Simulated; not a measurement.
Reactions of FH₆NOSi₂ (`N[SiH2][SiH](O)F`).

Isolated molecules relaxed with PBE0-D4/def2-TZVP; ΔE leaves out vibrations. CCSD(T)/CBS adds triple-zeta CCSD(T) − MP2 to the extrapolated MP2 energy (def2 sets, frozen cores). This one scheme is used for every species. Double bonds are as drawn, so ΔE can hold a change between cis and trans. Functionals use def2-TZVPP. B3LYP here is the variant with VWN-RPA as its local correlation; programs differ in this. Elements past krypton have def2 core potentials. For Br, Cd, Ge, I outer-core shells are correlated without core-valence functions, which leaves a few kJ/mol of doubt a bond. Scalar relativity is left out up to krypton. Each species was taken in one conformer, which may not be the lowest.

| reaction | CCSD(T)/CBS(def2) (kJ/mol) |
| --- | --- |
| `N[SiH2][SiH](O)F` + `O[SiH](O)C[SiH2]Cl` → `O[SiH](O)C[SiH](O)F` + `N[SiH2][SiH2]Cl` | -31 |
| `N[SiH2][SiH](O)F` + `O[SiH2]/C=C/[SiH3]` → `O[SiH2]/C=C\[SiH](O)F` + `N[SiH2][SiH3]` | ? |
| `N[SiH2][SiH](O)F` + `OCOC[SiH3]` → `N[SiH2]OC[SiH3]` + `OC[SiH](O)F` | ? |
| `N[SiH2][SiH](O)F` + `[OH][Cd][Br]` → `N[SiH2][SiH](F)Br` + `[OH][Cd][OH]` | 142 |
| `N[SiH2][SiH](O)F` + HI → `O[SiH](F)I` + `N[SiH3]` | -107 |
| `N[SiH2][SiH](O)F` + `N[SiH](N)F` → `N[SiH2]N[SiH](N)F` + `O[SiH2]F` | -93 |
| `N[SiH2][SiH](O)F` + `B[CH2][GeH2][NH2]` → `B[SiH](O)F` + `N[SiH2][CH2][GeH2][NH2]` | 21 |
| `N[SiH2][SiH](O)F` + `O[SiH2]N[SiH3]` → `N[SiH2]N[SiH2]O` + `O[SiH](F)[SiH3]` | -28 |
| `N[SiH2][SiH](O)F` + `[SiH3][AlH][Br]` → `O[SiH](F)[SiH2][SiH3]` + `[NH2][AlH][Br]` | ? |

(1) Fill in the missing values. (Best estimate.)

Largest T1 diagnostic: 0.017, for `[OH][Cd][OH]`.

Results:

(1) Computed: `N[SiH2][SiH](O)F` + `O[SiH2]/C=C/[SiH3]` → `O[SiH2]/C=C\[SiH](O)F` + `N[SiH2][SiH3]`: -30.7 kJ/mol; `N[SiH2][SiH](O)F` + `OCOC[SiH3]` → `N[SiH2]OC[SiH3]` + `OC[SiH](O)F`: -154.3 kJ/mol; `N[SiH2][SiH](O)F` + `[SiH3][AlH][Br]` → `O[SiH](F)[SiH2][SiH3]` + `[NH2][AlH][Br]`: -64.1 kJ/mol.

Wall-clock times of runs on species here (2 to 15 atoms): PBE0-D4/def2-TZVPP single point (28 runs), 0.35 to 7.5 s each on 2 to 4 threads, plus one NVIDIA H100 GPU for 5 of the runs; PBE0-D4/def2-TZVP vibrational analysis (15 runs), 3.6 s to 5 min each on 2 to 4 threads. They ran on various AMD EPYC, Arm Neoverse and Intel Xeon processors (where recorded). Some hosts and some GPUs were shared, so the times are rough. The program was a development build.
